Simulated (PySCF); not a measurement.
**HEsO: from structure and modes to constants**

Computed with PySCF, UPBE0, basis Es Stuttgart RSC 1997 with ECP60, O def2-SVP, H def2-SVP (scalar-relativistic core potentials, no spin–orbit coupling, density fitting).

The quintet minimum has Cs symmetry. Masses (u): Es 252.08297, O 15.99492, H 1.00782.

```xyz
3
charge 0 multiplicity 5, angstrom
Es    0.0795    0.0000   -0.0728
O    -1.3578    0.0000    1.0209
H     1.7142    0.0000    1.0642
```

Harmonic wavenumbers (cm⁻¹): 400.2 (a', ×1), 868.3 (a', ×1), 1430.5 (a', ×1).

Task: Find the principal moments of inertia and the rotational constants. What kind of rotor is it?

Result: About the centre of mass I = 3.564, 49.62, 53.184 u Å². With B = 16.8576/I this gives 4.73, 0.3397, 0.317 cm⁻¹. The molecule is an asymmetric top with κ = -0.99.

Task: Give the standard entropy (298.15 K, 1 bar) by its translational, rotational, vibrational and spin parts, and Cp.

Result: Sackur–Tetrode with M = 269.09 u gives 178.6; rotation with symmetry number 1 gives 86.6; vibration 4.8; spin R ln 5 = 13.4. The total is 283.3 J/(mol K), and Cp = 4 R + 8.8 = 42.1 J/(mol K).

Other isomers or separated fragments may lie lower. Other spin states or occupations of the open shell can lie lower. The pruned grid is coarse for the open f shell: energies are uncertain by about 2 kJ/mol and soft modes are noisy. No spin–orbit coupling is included, which matters more the heavier the element.

The PySCF run behind this (3 atoms in its input) needed 79 s of wall time on 4 threads (processor not recorded).
